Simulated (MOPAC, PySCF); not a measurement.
C$_{12}$H$_{16}$, SMILES `CC1(C)C=CC2=C1C=CC2(C)C`, neutral singlet in the gas phase. 

Cartesian coordinates (Å):
```xyz
28

C     -2.7892    -0.4691     0.8551
C     -1.8305    -0.1775    -0.3206
C     -2.5157     0.7273    -1.3686
C     -1.3398    -1.4777    -0.9598
C      0.0193    -1.5925    -0.8545
C      0.5232    -0.4154    -0.1591
C     -0.5232     0.4154     0.1591
C     -0.0193     1.5925     0.8545
C      1.3398     1.4778     0.9598
C      1.8305     0.1775     0.3206
C      2.5157    -0.7273     1.3686
C      2.7892     0.4691    -0.8551
H     -2.3034    -1.1198     1.6087
H     -3.7090    -0.9755     0.4969
H     -3.0913     0.4746     1.3542
H     -1.8331     0.9377    -2.2154
H     -2.8125     1.6945    -0.9131
H     -3.4304     0.2435    -1.7687
H     -2.0244    -2.1978    -1.4315
H      0.6261    -2.4293    -1.2300
H     -0.6261     2.4293     1.2300
H      2.0244     2.1978     1.4314
H      3.4303    -0.2435     1.7688
H      1.8331    -0.9377     2.2154
H      2.8124    -1.6945     0.9131
H      2.3034     1.1198    -1.6087
H      3.7090     0.9755    -0.4969
H      3.0913    -0.4746    -1.3542
```
Charge 0, spin multiplicity 1.

All levels are single points at this geometry (PBE-D3(BJ)/def2-SVP); Pople sets use spherical d functions. Orbital energies aren't observables, and empty levels follow the basis.

| level | HOMO (eV) | LUMO (eV) | gap (eV) | dipole (D) | vertical IE, Delta-SCF (eV) |
|---|---|---|---|---|---|
| PBE-D3(BJ)/def2-TZVP in PySCF | -4.49 | -1.90 | 2.59 | 0.00 | 6.94 |
| M06-2X/6-31G* in PySCF | -6.20 | 0.12 | 6.32 | 0.00 | – |
| PBE/6-31G* in PySCF | -4.14 | -1.50 | 2.64 | 0.00 | 6.70 |
| HF/STO-3G in PySCF | -5.24 | 6.06 | 11.31 | 0.00 | – |
| PM3 in MOPAC | -8.47 | -0.20 | 8.28 | 0.00 | – |
| PM6 in MOPAC | -8.31 | 0.09 | 8.39 | 0.00 | – |
